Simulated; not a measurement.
One group Y is varied and pulled off as a radical: football cage [(HSn)11(YSn)O14(OH)6]2+, five-coordinate site. Isolated molecules, 0 K electronic values unless said otherwise. Each species was relaxed from one start; no search for lower structures was made at this level. In the def2 sets, heavy atoms carry core potentials. Strings in code marks are SMILES.

Calculation: CAM-B3LYP-D3(BJ)/def2-SVP // PBE-D3(BJ)/def2-SVP. All candidates: charge +2, multiplicity 1.

```yaml
HOMO: -13.99 eV
HOMO–LUMO gap: 7.63 eV
LUMO: -6.36 eV
```

### Question
Name which member has these values.
(A) football cage [(HSn)11(isopropylSn)O14(OH)6]2+, five-coordinate site
(B) football cage [(HSn)11(tert-butylSn)O14(OH)6]2+, five-coordinate site
(C) football cage [(HSn)11(methylSn)O14(OH)6]2+, five-coordinate site
(D) football cage [(HSn)11(trifluoromethylSn)O14(OH)6]2+, five-coordinate site

### Answer
A, football cage [(HSn)11(isopropylSn)O14(OH)6]2+, five-coordinate site. The others give football cage [(HSn)11(trifluoromethylSn)O14(OH)6]2+, five-coordinate site: -14.85 eV, 8.19 eV, -6.66 eV; football cage [(HSn)11(tert-butylSn)O14(OH)6]2+, five-coordinate site: -13.69 eV, 7.35 eV, -6.34 eV; football cage [(HSn)11(methylSn)O14(OH)6]2+, five-coordinate site: -14.69 eV, 8.27 eV, -6.42 eV
